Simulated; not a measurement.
The gradient vanishes at this geometry of Mo(O)2Cl2 (point group Cs).

```xyz
5

Mo     0.2169    -0.0514     0.0276
O      1.3692    -0.6191    -1.0479
O      0.6867     0.2588     1.8271
Cl    -0.6947     1.8582    -0.8035
Cl    -1.5780    -1.4464    -0.0033
```
Charge 0, spin multiplicity 3.

Question: Minimum or saddle, according to B3LYP (VWN5)/def2-TZVP with def2 ECPs, unrestricted?

Answer: Minimum. Vibrational wavenumbers (cm⁻¹): 103, 120, 157, 157, 230, 409 (the lowest ones). At this level the state lies 294.4 kJ/mol above the end found at multiplicity 1. At this point <S²> = 2.01. Spin–orbit coupling is left out, which matters for heavy atoms.
